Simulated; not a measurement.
Consider the formal exchange of groups at the Si–C bond: `F[SiH2][CH2][GeH3]` + `NC=O` → `NC(=O)[SiH2]F` + `[CH3][GeH3]`.

Program: an electronic-structure code. Geometries: PBE0-D4/def2-TZVP. ΔE: electronic, gas phase. CCSD(T)/CBS adds triple-zeta CCSD(T) − MP2 to the extrapolated MP2 energy (def2 sets, frozen cores). This one scheme is used for every species. DFT in def2-TZVPP. B3LYP here is the variant with VWN-RPA as its local correlation; programs differ in this. HSE06 is defined as in plane-wave codes. For Ge outer-core shells are correlated without core-valence functions, which leaves a few kJ/mol of doubt a bond. Scalar relativity is left out up to krypton. Each species was taken in one conformer, which may not be the lowest.

```csv
level,ΔE (kcal/mol),difference from CCSD(T)/CBS
LDA (SPW92),3.7,-1.7
PBE-D4,3.5,-1.9
revPBE-D4,3.2,-2.2
BLYP-D4,2.5,-2.9
r2SCAN-D4,4.3,-1.1
B97M-V,5.1,-0.3
PBE0-D4,4.9,-0.5
B3LYP-D4,3.8,-1.6
r2SCANh-D4,4.7,-0.7
r2SCAN0-D4,5.4,0.0
BHLYP-D4,5.3,-0.1
CAM-B3LYP-D4,4.2,-1.2
ωB97X-V,4.7,-0.7
ωB97M-V,4.9,-0.5
B2PLYP,4.3,-1.1
PBE-QIDH,5.8,0.4
PBE,3.3,-2.1
revPBE,3.1,-2.3
BLYP,2.2,-3.2
r2SCAN,4.2,-1.2
PBE0,4.7,-0.7
B3LYP,3.5,-1.9
r2SCANh,4.7,-0.7
r2SCAN0,5.3,-0.1
HSE06,4.7,-0.7
LC-ωPBE,5.1,-0.3
RPA@PBE/def2-TZVPP,4.9,-0.5
HF/def2-SVP,5.6,0.2
MP2/def2-SVP,5.2,-0.2
CCSD/def2-SVP,5.0,-0.4
CCSD(T)/def2-SVP,4.7,-0.7
HF/def2-TZVPP,6.1,0.7
MP2/def2-TZVPP,5.9,0.5
SCS-MP2/def2-TZVPP,5.5,0.1
CCSD/def2-TZVPP,5.7,0.3
CCSD(T)/def2-TZVPP,5.3,-0.1
HF/def2-QZVPP,6.2,0.8
MP2/def2-QZVPP,6.0,0.6
SCS-MP2/def2-QZVPP,5.6,0.2
HF/CBS(def2),6.2,0.8
CCSD(T)/CBS,5.4,0
```

Largest T1 diagnostic among the species: 0.016.

At CCSD(T), def2-SVP lies −0.7 kcal/mol from the extrapolated value and def2-TZVPP −0.1 kcal/mol. Leaving LDA and LC-ωPBE aside and taking each functional with its dispersion term where it has one, the values spread over 3.3 kcal/mol, from BLYP-D4 to PBE-QIDH.

CCSD(T)/CBS has its own doubt, a few kJ/mol and more with outer-core shells, so smaller differences from it don't rank the levels.

Wall-clock times of runs on species here (6 to 11 atoms): revPBE-D4/def2-TZVPP single point (4 runs), 0.3 to 3.3 s each; BHLYP-D4/def2-TZVPP single point (4 runs), 0.4 to 4.8 s each; r2SCANh-D4/def2-TZVPP single point (4 runs), 0.45 to 8.5 s each; CCSD(T)/def2-SVP single point (4 runs), 0.25 to 7.5 s each; wB97M-V/def2-TZVPP single point (4 runs), 0.9 to 19 s each; PBE0-D4/def2-TZVP vibrational analysis (4 runs), 7 s to 3.2 min each. They ran on 2 to 4 threads of AMD EPYC 9R45 or Arm Neoverse V1 (where recorded). Some hosts were shared, so the times are rough. The program was a development build.
